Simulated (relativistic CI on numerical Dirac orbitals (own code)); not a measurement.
Radial Dirac CI calculation of Bh.

Command:

```sh
python run_levels.py task.json out
```

Input:

```
atom Bh  Z=107  charge=0  electrons=107
nucleus A=270  rms_radius_fm=5.9733
hamiltonian dirac-coulomb  breit=on  qed=off  c_scale=10
orbitals kli  potential=per-configuration
slater_scale 1
correlation none
mixing on
grid step=0.0125 r_max=323.6
scf mixing=0.4 start=green max_iterations=150 tolerance=2e-08 node_fill=0.05
configurations
  [Rn] 5f14 6d5 7s2
  [Rn] 5f14 6d6 7s
end
```

Output:

```
SCF 1: [Rn] 5f14 6d5 7s2
 iter      energy (Ha)   residual   last orbital (Ha)
    1    -36764.002755   9.32e-01     -0.28308
    2    -36766.425723   3.38e-01     -0.20930
    3    -36766.664514   1.75e-01     -0.21026
    4    -36766.731687   1.12e-02     -0.21997
    5    -36766.729954   5.14e-03     -0.21691
    6    -36766.730269   1.29e-03     -0.21519
    7    -36766.730102   8.09e-04     -0.21489
    8    -36766.730237   8.02e-05     -0.21502
    9    -36766.730218   2.69e-05     -0.21502
   10    -36766.730223   1.12e-06     -0.21503
   11    -36766.730223   5.88e-07     -0.21502
   12    -36766.730223   8.29e-09     -0.21503
SCF 2: [Rn] 5f14 6d6 7s
 iter      energy (Ha)   residual   last orbital (Ha)
    1    -36763.639419   1.03e+00     -0.28308
    2    -36766.522403   3.36e-01     -0.19455
    3    -36766.757342   1.79e-01     -0.19144
    4    -36766.829918   1.51e-02     -0.19702
    5    -36766.827668   5.38e-03     -0.19389
    6    -36766.827778   2.23e-03     -0.19157
    7    -36766.827580   2.44e-04     -0.19107
    8    -36766.827680   2.09e-04     -0.19112
    9    -36766.827657   4.37e-05     -0.19110
   10    -36766.827653   1.69e-06     -0.19109
   11    -36766.827652   1.01e-06     -0.19109
   12    -36766.827652   2.36e-08     -0.19109
   13    -36766.827652   1.06e-08     -0.19109
orbital energies (Ha): 5f5/2 -1.9700  5f7/2 -1.9684  6s -2.2570  6p1/2 -1.4679  6p3/2 -1.4624  6d3/2 -0.3159  6d5/2 -0.3152  7s -0.2150
configuration averages (Ha): Dirac-Coulomb, Breit, QED
  6d5 7s2                     -36766.730223    0.539439    0.000000
  6d6 7s                      -36766.827652    0.539432    0.000000
levels: no., configuration, term, J, E (cm-1), weight
   1 6d6 7s                 6D   9/2              0.0  1.00
   2 6d6 7s                 6D   7/2             42.9  1.00
   3 6d6 7s                 6D   5/2             76.1  1.00
   4 6d6 7s                 6D   3/2             99.6  1.00
   5 6d6 7s                 6D   1/2            113.7  1.00
   6 6d6 7s                 4D   7/2          11762.3  0.96
   7 6d6 7s                 4D   5/2          11810.2  0.96
   8 6d6 7s                 4D   3/2          11844.4  0.96
   9 6d6 7s                 4D   1/2          11864.8  0.96
  10 6d5 7s2                6S   5/2          12088.8  1.00
  11 6d6 7s                 4H   13/2         15174.4  1.00
  12 6d6 7s                 4H   11/2         15194.9  1.00
  13 6d6 7s                 4H   9/2          15212.6  1.00
  14 6d6 7s                 4H   7/2          15227.2  1.00
lowest total energy -36766.398573 Ha
end: converged
```

Against the reference input this run has: QED terms off, speed of light × 10. The reference run ends at -41655.706545 Ha with Breit and QED terms. With a changed speed of light or nuclear radius the levels are not those of the real ion, and the QED model is not rescaled.

With so few configurations and no correlation, terms lie too far apart (by 10 to 50 % or more near neutrality), their order can be wrong, and levels of other configurations are missing. Terms and fine structure of an open d or f shell near neutrality can be off by tens of per cent either way.
